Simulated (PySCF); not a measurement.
H$_{6}$B$_{2}$, singlet, geometry from GFN2-xTB; PySCF with MP2/def2-TZVP.

PySCF was given this input:
```python
from pyscf import gto, scf, mp

mol = gto.Mole()
mol.atom = '''
    B     0.904057    0.000133   -0.001285
    B    -0.904057   -0.000133    0.001285
    H    -0.000154    0.950460   -0.009946
    H     1.511595    0.010746    1.003479
    H     1.508740   -0.010300   -1.007772
    H     0.000154   -0.950460    0.009946
    H    -1.508740    0.010300    1.007772
    H    -1.511595   -0.010746   -1.003479
'''
mol.basis = 'def2-tzvp'
mol.charge = 0
mol.spin = 0
mol.verbose = 4
mol.build()

mf = scf.RHF(mol)
mf.kernel()

pt = mp.MP2(mf)
pt.kernel()
print('E(MP2) = %.10f' % pt.e_tot)
```

Problem. What does PySCF print? Leave out banner, timings and long lists.

Solution. 
```
PySCF version 2.14.0

[INPUT] verbose = 4
[INPUT] num. atoms = 8
[INPUT] num. electrons = 16
[INPUT] charge = 0
[INPUT] spin (= nelec alpha-beta = 2S) = 0
[INPUT] symmetry False subgroup None
[INPUT] Mole.unit = angstrom
[INPUT] Symbol           X                Y                Z      unit          X                Y                Z       unit  Magmom
[INPUT]  1 B      0.904057000000   0.000133000000  -0.001285000000 AA    1.708420130996   0.000251333575  -0.002428298070 Bohr   0.0
[INPUT]  2 B     -0.904057000000  -0.000133000000   0.001285000000 AA   -1.708420130996  -0.000251333575   0.002428298070 Bohr   0.0
[INPUT]  3 H     -0.000154000000   0.950460000000  -0.009946000000 AA   -0.000291017823   1.796109092354  -0.018795216035 Bohr   0.0
[INPUT]  4 H      1.511595000000   0.010746000000   1.003479000000 AA    2.856500561262   0.020306996935   1.896300481752 Bohr   0.0
[INPUT]  5 H      1.508740000000  -0.010300000000  -1.007772000000 AA    2.851105393176  -0.019464179083  -1.904413076005 Bohr   0.0
[INPUT]  6 H      0.000154000000  -0.950460000000   0.009946000000 AA    0.000291017823  -1.796109092354   0.018795216035 Bohr   0.0
[INPUT]  7 H     -1.508740000000   0.010300000000   1.007772000000 AA   -2.851105393176   0.019464179083   1.904413076005 Bohr   0.0
[INPUT]  8 H     -1.511595000000  -0.010746000000  -1.003479000000 AA   -2.856500561262  -0.020306996935  -1.896300481752 Bohr   0.0

nuclear repulsion = 31.9582293185358
number of shells = 46
number of NR pGTOs = 140
number of NR cGTOs = 98
basis = def2-tzvp
ecp = {}

******** <class 'pyscf.scf.hf.RHF'> ********
method = RHF
initial guess = minao
damping factor = 0
level_shift factor = 0
DIIS = <class 'pyscf.scf.diis.CDIIS'>
diis_start_cycle = 1
diis_space = 8
diis_damp = 0
SCF conv_tol = 1e-09
SCF conv_tol_grad = None
SCF max_cycles = 50
direct_scf = True
direct_scf_tol = 1e-13
Set gradient conv threshold to 3.16228e-05
Initial guess from minao.
init E= -52.965429218958
  HOMO = -0.350862680490737  LUMO = 0.0249411423857993  gap/eV = 10.22614
cycle= 1 E= -52.7991730264444  delta_E= 0.166  |g|= 0.273  |ddm|= 1.55
  HOMO = -0.484693078857079  LUMO = 0.0693985189685034  gap/eV = 15.07760
cycle= 2 E= -52.8306037176437  delta_E= -0.0314  |g|= 0.073  |ddm|= 0.254
  HOMO = -0.467783934970516  LUMO = 0.0946006396666679  gap/eV = 15.30326
cycle= 3 E= -52.8330589792492  delta_E= -0.00246  |g|= 0.0184  |ddm|= 0.0951
  HOMO = -0.473076158983924  LUMO = 0.0916922868550891  gap/eV = 15.36813
cycle= 4 E= -52.8332134545429  delta_E= -0.000154  |g|= 0.00165  |ddm|= 0.0196
  HOMO = -0.473131903773281  LUMO = 0.0917098907221447  gap/eV = 15.37013
cycle= 5 E= -52.833215122892  delta_E= -1.67e-06  |g|= 0.000181  |ddm|= 0.00293
  HOMO = -0.473145024065476  LUMO = 0.09173907816335  gap/eV = 15.37128
cycle= 6 E= -52.833215145836  delta_E= -2.29e-08  |g|= 2.95e-05  |ddm|= 0.000518
  HOMO = -0.473144009614211  LUMO = 0.0917400018778007  gap/eV = 15.37128
cycle= 7 E= -52.8332151465066  delta_E= -6.71e-10  |g|= 3.62e-06  |ddm|= 9.87e-05
  HOMO = -0.473144145281024  LUMO = 0.0917402461232726  gap/eV = 15.37129
Extra cycle  E= -52.8332151465153  delta_E= -8.7e-12  |g|= 1.24e-06  |ddm|= 7.41e-06
converged SCF energy = -52.8332151465153

******** <class 'pyscf.mp.mp2.RMP2'> ********
nocc = 8, nmo = 98
E(RMP2) = -53.1135983597055  E_corr = -0.280383213190222
E(SCS-RMP2) = -53.1336382967903  E_corr = -0.300423150274986
E_corr(same-spin) = -0.0415808140999389
E_corr(oppo-spin) = -0.238802399090283
E(MP2) = -53.1135983597
```
